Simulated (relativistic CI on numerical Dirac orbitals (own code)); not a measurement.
Method of calculation: Dirac-Coulomb-Breit CI, orbitals from a KLI potential per configuration, model QED, unscaled Slater integrals (own radial code, finite nucleus).

The strongest absorption lines from the ground level of an ion, among the configurations computed and to levels below about 686 eV (vacuum wavelength in nm, gf): 4.2602 (0.23), 5.3631 (1), 7.3427 (4.6), 10.261 (2.9), 12.948 (0.01).

(1) Which ion is it?
A. Ac²¹⁺
B. Pa²³⁺
C. Pa²⁵⁺
D. Fr¹⁹⁺

Results:

(1) B. Pa²³⁺ has 68 electrons and the ground level 5s²5p⁶ ¹S0; the strongest line goes to 5s²5p⁵5d ¹P°1. The pattern of lines fixes the number of electrons, and along that sequence the line energies rise steadily with the charge (about as its square where n changes within one kind of shell, about linearly where n is kept but much faster in heavy ions where fine structure, which grows about as Z⁴, sets the gap, and irregularly where shells cross), which fixes Z. Configurations outside the model, such as inner-shell arrays, can give stronger lines. At this charge energies of transitions that change n are usually good to better than 1 %, and those within a shell (Δn = 0) to a few per cent.

LS names give the leading component of a level, which can be under half, so a name can repeat, a term be missing and a line seem to break the LS rules.

Cost: the calculation behind this took 2.3 s of wall time on one thread of Arm Neoverse N1. The host was shared with other jobs, which can slow a run.
